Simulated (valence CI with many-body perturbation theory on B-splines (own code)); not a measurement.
Hyperfine factors and g values of Hs93+

Calculated by relativistic CI+MBPT: five valence electrons over a frozen Dirac-Fock core [Ne], a basis of 11 s, 11 p, 10 d, 8 f, 5 g, 2 h functions for each j, with the one-electron correlation potential Σ1 (screened to all orders), the two-electron term Σ2, the three-electron term Σ3, Breit, model QED; selected single and double excitations, second order for the rest, scaled by the run's own slope (own B-spline code, finite nucleus).

The last digits are not significant, and no measured levels were compared; by estimate large intervals hold to a few tenths of a per cent, small ones and those within an open d or f shell to about a per cent. Among the levels kept, up to 3800 cm⁻¹ of a level comes from second order outside the variational space, and about a tenth of that is noise between levels of different J, which matters for small intervals.

A/g_I is the dipole constant over the nuclear g factor μ/I (μ in nuclear magnetons, uniformly magnetised nucleus), B/Q the quadrupole constant per barn. Both hold the static response of the core; the bare values leave it out. Large factors of s and p1/2 electrons are usually good to 5 to 10 %; those of open d and f shells near neutrality can be off by tens of per cent, and small factors of p3/2, d and f electrons come from cancelling terms and can be off by a factor of two or in sign, in half-filled shells by more. B is blank for J = 1/2, where it vanishes, and for nearly pure S terms. Energies count from the lowest level.

Levels are named by their leading jj configuration (3d3/2^4 stands for four electrons in 3d with j = 3/2), which in mixed levels can hold well under half, so a name can repeat and another be missing. Letters in brackets count levels of one name in rising energy.

```csv
Level,E (eV),g,A/g_I (MHz),A/g_I bare,B/Q (MHz/b),B/Q bare
(3s^2 3p1/2^2 3p3/2) J=3/2,0.0,1.307,815000,806000,1850000,1830000
(3s^2 3p1/2^2 3d3/2) J=3/2,377.1,0.765,441000,463000,343000,350000
(3s^2 3p1/2^2 3d5/2) J=5/2,861.3,1.172,162000,171000,299000,301000
(3s^2 3p1/2 3p3/2^2) J=3/2,2403.2,1.439,-3220000,-3170000,48700,48200
(3s^2 3p1/2 3p3/2^2) J=5/2,2419.1,1.166,4870000,4800000,-1110,-1070
(3s^2 3p1/2 3p3/2^2) J=1/2,2445.6,0.618,2.11e+07,2.07e+07,,
(3s 3p1/2^2 3p3/2^2) J=5/2,2730.6,1.409,1.02e+07,1.00e+07,167000,165000
(3s^2 3p1/2 3p3/2 3d3/2) J=3/2 [a],2760.9,1.062,-4720000,-4630000,-304000,-300000
(3s^2 3p1/2 3p3/2 3d3/2) J=5/2 [a],2771.7,0.956,3650000,3610000,-108000,-103000
(3s^2 3p1/2 3p3/2 3d3/2) J=1/2 [a],2774.2,0.936,3.06e+07,3.02e+07,,
(3s^2 3p1/2 3p3/2 3d3/2) J=1/2 [b],2782.7,1.175,1.81e+07,1.78e+07,,
(3s^2 3p1/2 3p3/2 3d3/2) J=3/2 [b],2784.5,0.948,3000000,2970000,-787000,-782000
(3s^2 3p1/2 3p3/2 3d3/2) J=7/2,2789.0,0.982,3550000,3510000,2180000,2170000
(3s^2 3p1/2 3p3/2 3d3/2) J=5/2 [b],2846.3,1.121,-634000,-611000,1940000,1930000
(3s^2 3p1/2 3p3/2 3d3/2) J=1/2 [c],2872.1,1.666,1.69e+07,1.66e+07,,
(3s^2 3p1/2 3p3/2 3d3/2) J=3/2 [c],2880.5,1.179,-3520000,-3450000,83700,80000
(3s 3p1/2^2 3p3/2 3d3/2) J=5/2 [a],3102.4,1.208,8490000,8360000,558000,551000
(3s 3p1/2^2 3p3/2 3d3/2) J=3/2 [a],3104.8,1.173,2030000,2010000,101000,95400
(3s 3p1/2^2 3p3/2 3d3/2) J=1/2 [a],3110.7,2.204,2.53e+07,2.49e+07,,
(3s 3p1/2^2 3p3/2 3d3/2) J=7/2,3121.1,1.181,7770000,7660000,2160000,2150000
(3s 3p1/2^2 3p3/2 3d3/2) J=3/2 [b],3143.9,1.011,5560000,5490000,-865000,-856000
(3s^2 3p1/2 3d3/2^2) J=5/2,3144.6,0.786,794000,808000,587000,585000
(3s 3p1/2^2 3p3/2 3d3/2) J=1/2 [b],3165.2,0.532,1.05e+07,1.03e+07,,
(3s 3p1/2^2 3p3/2 3d3/2) J=5/2 [b],3190.5,0.865,-637000,-605000,814000,813000
(3s^2 3p1/2 3p3/2 3d5/2) J=7/2 [a],3233.9,1.286,-1880000,-1840000,1980000,1970000
(3s^2 3p1/2 3p3/2 3d5/2) J=9/2,3252.1,1.155,2710000,2680000,2140000,2120000
(3s^2 3p1/2 3d3/2^2) J=1/2,3254.1,0.618,1.99e+07,1.96e+07,,
(3s^2 3p1/2 3p3/2 3d5/2) J=3/2 [a],3256.7,1.296,-3910000,-3840000,-750000,-742000
(3s^2 3p1/2 3p3/2 3d5/2) J=5/2 [a],3262.4,1.080,4000000,3950000,-1330000,-1310000
(3s^2 3p1/2 3d3/2^2) J=3/2,3265.1,0.805,-3410000,-3330000,-180000,-178000
(3s^2 3p1/2 3p3/2 3d5/2) J=5/2 [b],3285.7,1.282,-2120000,-2080000,-92800,-90000
(3s^2 3p1/2 3p3/2 3d5/2) J=7/2 [b],3292.8,1.120,3300000,3260000,-197000,-192000
(3s^2 3p1/2 3p3/2 3d5/2) J=3/2 [b],3308.0,0.922,6740000,6650000,182000,181000
(3s^2 3p1/2 3p3/2 3d5/2) J=1/2,3311.2,1.213,-7100000,-6980000,,
(3s 3p1/2^2 3d3/2^2) J=3/2,3491.4,0.501,-9630000,-9440000,3450,3800
(3s 3p1/2^2 3d3/2^2) J=5/2,3508.7,1.015,1.05e+07,1.03e+07,-544,-698
(3s 3p1/2^2 3d3/2^2) J=1/2,3545.3,2.051,5.07e+07,4.99e+07,,
(3s 3p1/2^2 3p3/2 3d5/2) J=9/2,3560.3,1.306,6010000,5920000,2130000,2110000
(3s 3p1/2^2 3p3/2 3d5/2) J=5/2,3590.6,1.334,9480000,9330000,-1040000,-1030000
(3s 3p1/2^2 3p3/2 3d5/2) J=7/2 [a],3601.7,1.253,3960000,3910000,814000,810000
```

Run time: the calculation behind this took 2.5 min on one thread of Arm Neoverse V1. The host was shared with other jobs.
